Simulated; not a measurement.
All-electron atom: Md LXXVIII in [Ar] 3d6 (the NIST ground configuration).

All-electron calculation, scalar-relativistic Kohn-Sham, LB94 model potential, spin-polarised, spherical densities, finite nucleus; open shells are filled with parallel spins first (spin-orbit coupling, left out, can overturn this in heavy ions); Fermi nuclear charge, rms radius 5.89 fm (estimated from 0.836 A^(1/3) + 0.57 fm). Program: a radial shooting solver on a logarithmic mesh with Libxc functionals.

Energy parts (Ry):
| part | energy |
|---|---|
| kinetic | 73878.0280 |
| electron-nucleus | -137715.5621 |
| Hartree | 6562.2918 |
(The LB94 potential has no energy functional, so no total or exchange-correlation energy is given.)

Orbitals (lengths in bohr, moments of r in powers of bohr):
| orbital | occ. | eigenvalue (Ry) | <r> | <1/r> |
|---|---|---|---|---|
| 1s up | 1 | -11234.70 | 0.01179 | 147.0 |
| 1s down | 1 | -11234.76 | 0.01179 | 147.0 |
| 2s up | 1 | -2539.812 | 0.04925 | 34.84 |
| 2s down | 1 | -2539.749 | 0.04922 | 34.85 |
| 2p up | 3 | -2121.811 | 0.04718 | 27.43 |
| 2p down | 3 | -2121.735 | 0.04715 | 27.44 |
| 3s up | 1 | -955.0981 | 0.1241 | 13.13 |
| 3s down | 1 | -952.7034 | 0.1242 | 13.12 |
| 3p up | 3 | -838.5179 | 0.1289 | 11.10 |
| 3p down | 3 | -836.2355 | 0.1290 | 11.08 |
| 3d up | 5 | -760.1726 | 0.1164 | 10.18 |
| 3d down | 1 | -757.8855 | 0.1165 | 10.18 |

The highest occupied level is 3d down at -10311.6 eV. Spin moment in Bohr magnetons: 4. The electron density at the nucleus is 1.486e+07 e/bohr^3 (large components only). The spin density at the nucleus is -90.4 e/bohr^3 (1s 84.6, 2s -731.3, 3s 556.3). The density falls to 0.001 e/bohr^3 at r = 0.44 bohr. Summed over all electrons, <r^2> = 0.2676 bohr^2, which gives a Langevin (diamagnetic) susceptibility term of -0.212 x 10^-6 cm^3/mol.

Timing: the run behind this needed 0.2 s of wall time on one thread (processor not recorded).
